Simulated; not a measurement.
Consider the cleavage of the Si–Si bond: `C[SiH]([SiH3])BN` + `CBN` → `CBN[SiH3]` + `C[SiH2]BN`.

Program: an electronic-structure code. Geometries: PBE0-D4/def2-TZVP. ΔE: electronic, gas phase. CBS: MP2 limit from def2 TZ/QZ plus the TZ coupled-cluster correction, frozen cores. DFT in def2-TZVPP. B3LYP here is the variant with VWN-RPA as its local correlation; programs differ in this. Each species was taken in one conformer, which may not be the lowest.

(1) Is it downhill or uphill in electronic energy at CCSD(T)/CBS, and by how much? (An estimate is asked.)

(2) What do these levels give: B3LYP-D4, r2SCAN, PBE0, B3LYP, SCS-MP2/def2-TZVPP, SCS-MP2/def2-QZVPP? (An estimate is asked.)

Largest T1 diagnostic among the species: 0.013.

## Answers

(1) The calculation gave: Downhill: ΔE = -7.6 kcal/mol.

(2) The calculation gave: B3LYP-D4 -6.9, r2SCAN -5.5, PBE0 -3.9, B3LYP -6.9, SCS-MP2/def2-TZVPP -9.8, SCS-MP2/def2-QZVPP -10.0 kcal/mol.

From PBE to PBE0 (25 % exact exchange), in def2-TZVPP and without D4, ΔE moves by −1.6 kcal/mol. In def2-TZVPP, CCSD(T) changes the Hartree–Fock value by +4.4 kcal/mol (the triples alone add +0.7 kcal/mol) and MP2 changes it by +3.0 kcal/mol.

Wall times of runs on species here (9 to 15 atoms): PBE0-D4/def2-TZVPP single point (4 runs), 1.8 to 4.2 s each; CCSD(T)/def2-TZVPP single point (4 runs), 25 s to 16 min each. They ran on 2 to 4 threads of Arm Neoverse V2 (where recorded). Some hosts were shared, so the times are rough. The program was a development build.
